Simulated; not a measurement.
The numbers below are computed, except where a source is named.
All-electron atom: Fl I in [Rn] 5f14 6d9 7s2 7p3 (a chosen configuration; the ground configuration is not known). Level of theory: Dirac Kohn-Sham, BLYP, spin-unpolarised, spherical densities, finite nucleus; open shells fill j = l - 1/2 first; Fermi nuclear charge, rms radius 6.1 fm (estimated from 0.836 A^(1/3) + 0.57 fm) (a radial shooting solver on a logarithmic mesh with Libxc functionals).

Unscreened Slater integrals over Kohn-Sham orbitals (cm^-1). Large and small components are both included.

integral          value
F0(7p3/2,7p3/2)   51152
F2(7p3/2,7p3/2)   26736
F0(7p3/2,7p1/2)   59409
G2(7p3/2,7p1/2)   24774
F0(7p3/2,7s1/2)   62397
G1(7p3/2,7s1/2)   23257
F0(7p3/2,6d5/2)   64882
F2(7p3/2,6d5/2)   18967
G1(7p3/2,6d5/2)  7620.6
G3(7p3/2,6d5/2)  6079.5
F0(7p1/2,7p1/2)   75037
F0(7p1/2,7s1/2)   82134
G1(7p1/2,7s1/2)   53941
F0(7p1/2,6d5/2)   89280
G3(7p1/2,6d5/2)   19971
F0(7s1/2,7s1/2)   92089
F0(7s1/2,6d5/2)  103570
G2(7s1/2,6d5/2)   36905
F0(6d5/2,6d5/2)  125800
F2(6d5/2,6d5/2)   67017
F4(6d5/2,6d5/2)   45070

Timing: the calculation behind this took 0.24 s (wall time) on one thread (processor not recorded).
